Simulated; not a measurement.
The fluorine ion F2+, configuration [He] 2s2 2p3 (the NIST ground configuration).

All-electron calculation, Dirac Kohn-Sham, PBE, spin-unpolarised, spherical densities, finite nucleus; open shells are shared between the two j in proportion to 2j + 1; Fermi nuclear charge, rms radius 2.8976 fm. Program: a radial shooting solver on a logarithmic mesh with Libxc functionals.

Energy parts (hartree):
| part | energy |
|---|---|
| total | -97.62118 |
| kinetic | 97.61690 |
| electron-nucleus | -223.74677 |
| Hartree | 37.59462 |
| exchange-correlation | -9.08593 |

Orbitals (lengths in bohr, moments of r in powers of bohr):
orbital  occ.  eigenvalue (hartree)     <r>  <1/r>  small-component weight
1s1/2       2             -26.10060  0.1762  8.634                9.90e-04
2s1/2       2              -2.49859  0.9179  1.586                1.32e-04
2p1/2       1              -1.80289  0.8954  1.475                1.17e-04
2p3/2       2              -1.79969  0.8968  1.472                1.17e-04

The highest occupied level is 2p3/2 at -48.972 eV. The electron density at the nucleus is 470 e/bohr^3. The density falls to 0.001 e/bohr^3 at r = 2.47 bohr. For comparison, the ionisation energy in NIST's Atomic Spectra Database is 62.708 eV (semi-empirical). In exact Kohn-Sham theory the highest level is minus the ionisation energy, but local and semilocal functionals leave it too shallow, through self-interaction and a potential that decays too fast; potentials with the right tail come closer.

Beside tabulated values, note that spin-unpolarised runs miss the spin-polarisation part of the exchange energy of open shells.

Run time: the run behind this needed 0.06 s of wall time on one thread (processor not recorded).
